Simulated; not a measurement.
Relaxation of GaCl2 (intended: SMILES [Cl][Ga][Cl]; bond Ga1-Cl3 stretched by 0.9 A). Method: PBE0/def2-TZVP, unrestricted as run.

Input:
```yaml
crystal:
  periodic: [false, false, false]
  atoms:
    - { symbol: Ga, position_ang: [0.7968, 0.0162, 0.4724] }
    - { symbol: Cl, position_ang: [1.3838, 0.3763, -1.5849] }
    - { symbol: Cl, position_ang: [-2.1805, -0.3925, 1.1125] }
basis:
  gaussian: { orbitals: def2-TZVP }
hamiltonian:
  xc: pbe0
magnetization:
  spin_polarized: true
  initial_magnetization: 1
relax:
  f_tol: 0.004
  max_steps: 150
  escape_saddle: false
```

Output:

```
[...]
integrals: 0.07 GiB planned
814 factors; integrals over basis functions are off by at most 2.6e-4 eV
mean field: 0.83 GiB planned
mean field evaluation 1: about -77406.3339 eV, gradient 2.3e1 eV
mean field evaluation 2: about -77343.6883 eV, gradient 9.4e1 eV
mean field evaluation 4: about -77408.7416 eV, gradient 1.1e1 eV
mean field evaluation 8: about -77409.6298 eV, gradient 3.1e-1 eV
mean field evaluation 16: about -77409.6314 eV, gradient 4.9e-3 eV
mean field evaluation 32: about -77409.5922 eV, gradient 2.2e0 eV
mean field -77409.63136102 eV, -2844.7514823847 hartree, gradient 7.1e-6 eV, S^2 0.767960; 3 other end points of the search recorded, 0 dependent functions left out
the calculation of the forces begins
reference -77409.63138689 eV, -2844.7514833354 hartree; 33, 32 occupied and 89, 90 virtual orbitals, 814 factors
relax step   1: F+E_penalty+E_count = -77409.63136102 eV  Δ(F+E_penalty+E_count) = +0.000e0 eV  max|allowed force component| = 1.379e0 eV/Å  Δτ_max = 0.0000 Å  (80 SCF iters, accepted)
these checks for a lower state are left out or cut short: starts, cluster_reference, orbital_swaps, neighbouring_geometries, increment
integrals: 0.07 GiB planned
814 factors; integrals over basis functions are off by at most 2.8e-4 eV
mean field: 0.83 GiB planned
mean field -77409.94856866 eV, -2844.7631395505 hartree, gradient 2.6e-5 eV, S^2 0.765191; 0 other end points of the search recorded, 0 dependent functions left out
the calculation of the forces begins
reference -77409.94859443 eV, -2844.7631404976 hartree; 33, 32 occupied and 89, 90 virtual orbitals, 814 factors
relax step   2: F+E_penalty+E_count = -77409.94856866 eV  Δ(F+E_penalty+E_count) = -3.172e-1 eV  max|allowed force component| = 1.756e0 eV/Å  Δτ_max = 0.1111 Å  (47 SCF iters, accepted)
these checks for a lower state are left out or cut short: starts, cluster_reference, orbital_swaps, neighbouring_geometries, increment
integrals: 0.07 GiB planned
816 factors; integrals over basis functions are off by at most 7.0e-4 eV
mean field: 0.83 GiB planned
mean field -77410.70874114 eV, -2844.7910753741 hartree, gradient 6.2e-5 eV, S^2 0.756721; 0 other end points of the search recorded, 0 dependent functions left out
the calculation of the forces begins
reference -77410.70876680 eV, -2844.7910763171 hartree; 33, 32 occupied and 89, 90 virtual orbitals, 816 factors
relax step   3: F+E_penalty+E_count = -77410.70874114 eV  Δ(F+E_penalty+E_count) = -7.602e-1 eV  max|allowed force component| = 1.975e0 eV/Å  Δτ_max = 0.1950 Å  (36 SCF iters, accepted)
these checks for a lower state are left out or cut short: starts, cluster_reference, orbital_swaps, neighbouring_geometries, increment
integrals: 0.07 GiB planned
818 factors; integrals over basis functions are off by at most 9.1e-4 eV
mean field: 0.84 GiB planned
mean field evaluation 64: about -77411.1168 eV, gradient 3.5e-5 eV
mean field -77411.11681632 eV, -2844.8060718601 hartree, gradient 3.5e-5 eV, S^2 0.753756; 0 other end points of the search recorded, 0 dependent functions left out
the calculation of the forces begins
reference -77411.11684174 eV, -2844.8060727945 hartree; 33, 32 occupied and 89, 90 virtual orbitals, 818 factors
relax step   4: F+E_penalty+E_count = -77411.11681632 eV  Δ(F+E_penalty+E_count) = -4.081e-1 eV  max|allowed force component| = 8.617e-1 eV/Å  Δτ_max = 0.1956 Å  (33 SCF iters, accepted)
these checks for a lower state are left out or cut short: starts, cluster_reference, orbital_swaps, neighbouring_geometries, increment
integrals: 0.07 GiB planned
818 factors; integrals over basis functions are off by at most 9.4e-4 eV
mean field: 0.84 GiB planned
mean field -77411.18364825 eV, -2844.8085278882 hartree, gradient 1.3e-5 eV, S^2 0.753385; 0 other end points of the search recorded, 0 dependent functions left out
the calculation of the forces begins
reference -77411.18367339 eV, -2844.8085288122 hartree; 33, 32 occupied and 89, 90 virtual orbitals, 818 factors
relax step   5: F+E_penalty+E_count = -77411.18364825 eV  Δ(F+E_penalty+E_count) = -6.683e-2 eV  max|allowed force component| = 2.974e-1 eV/Å  Δτ_max = 0.0966 Å  (34 SCF iters, accepted)
these checks for a lower state are left out or cut short: starts, cluster_reference, orbital_swaps, neighbouring_geometries, increment
integrals: 0.07 GiB planned
818 factors; integrals over basis functions are off by at most 9.7e-4 eV
mean field: 0.84 GiB planned
mean field -77411.19634857 eV, -2844.8089946164 hartree, gradient 1.1e-5 eV, S^2 0.753244; 0 other end points of the search recorded, 0 dependent functions left out
the calculation of the forces begins
reference -77411.19637352 eV, -2844.8089955334 hartree; 33, 32 occupied and 89, 90 virtual orbitals, 818 factors
relax step   6: F+E_penalty+E_count = -77411.19634857 eV  Δ(F+E_penalty+E_count) = -1.270e-2 eV  max|allowed force component| = 4.529e-2 eV/Å  Δτ_max = 0.0787 Å  (35 SCF iters, accepted)
these checks for a lower state are left out or cut short: starts, cluster_reference, orbital_swaps, neighbouring_geometries, increment
integrals: 0.07 GiB planned
818 factors; integrals over basis functions are off by at most 9.7e-4 eV
mean field: 0.84 GiB planned
mean field -77411.19699542 eV, -2844.8090183880 hartree, gradient 1.6e-5 eV, S^2 0.753267; 0 other end points of the search recorded, 0 dependent functions left out
the calculation of the forces begins
reference -77411.19702041 eV, -2844.8090193062 hartree; 33, 32 occupied and 89, 90 virtual orbitals, 818 factors
relax step   7: F+E_penalty+E_count = -77411.19699542 eV  Δ(F+E_penalty+E_count) = -6.469e-4 eV  max|allowed force component| = 1.882e-3 eV/Å  Δτ_max = 0.0138 Å  (36 SCF iters, accepted)
integrals: 0.07 GiB planned
818 factors; integrals over basis functions are off by at most 9.7e-4 eV
mean field: 0.84 GiB planned
mean field evaluation 96: about -77411.1966 eV, gradient 2.4e-1 eV
mean field -77411.19699542 eV, -2844.8090183880 hartree, gradient 1.6e-5 eV, S^2 0.753267; 1 other end points of the search recorded, 0 dependent functions left out
the calculation of the forces begins
reference -77411.19702041 eV, -2844.8090193062 hartree; 33, 32 occupied and 89, 90 virtual orbitals, 818 factors
Total energy: -77411.19702041 eV, -2844.8090193062 hartree
Atom 0 at     0.463821    -0.032415     0.564065 Å, force     0.000052     0.000185    -0.001240 eV/Å
Atom 1 at     1.193155     0.334438    -1.435506 Å, force     0.001830     0.000276    -0.000564 eV/Å
Atom 2 at    -1.656876    -0.302023     0.871440 Å, force    -0.001882    -0.000461     0.001805 eV/Å
Dipole moment:     0.232053    -0.016231     0.282311 e Å
```

Vibrations at the relaxed geometry, end of the output:

```
these checks for a lower state are left out or cut short: stability, starts, cluster_reference, orbital_swaps, neighbouring_geometries, increment
integrals: 0.07 GiB planned
821 factors; integrals over basis functions are off by at most 2.4e-4 eV
mean field: 0.84 GiB planned
mean field evaluation 96: about -77411.1969 eV, gradient 7.0e-2 eV
mean field -77411.19693975 eV, -2844.8090163421 hartree, gradient 2.3e-6 eV, S^2 0.753274; 0 other end points of the search recorded, 0 dependent functions left out
the calculation of the forces begins
reference -77411.19696531 eV, -2844.8090172814 hartree; 33, 32 occupied and 89, 90 virtual orbitals, 821 factors
Total energy: -77411.19698286 eV, -2844.8090179263 hartree
Atom 0 at     0.463821    -0.032415     0.564065 Å, force    -0.000316     0.000181    -0.001484 eV/Å
Atom 1 at     1.193155     0.334438    -1.435506 Å, force     0.002102     0.000305    -0.000563 eV/Å
Atom 2 at    -1.656876    -0.302023     0.871440 Å, force    -0.001786    -0.000486     0.002047 eV/Å
Dipole moment:     0.232053    -0.016231     0.282310 e Å
Vibrations: 115.22 371.78 420.14 cm⁻¹, zero-point energy 0.056235 eV
```

Outcome: the intended bonds are there; minimum. <S²> = 0.75. Bonds are judged by distance (1.2 times the sum of covalent radii, 1.32 for bridging hydrogen, 1.5 where pieces are held stiffly; atoms across a flat four-ring of two O, N, S or halogen bridges, and doubly bridged s-block atoms, are not joined).
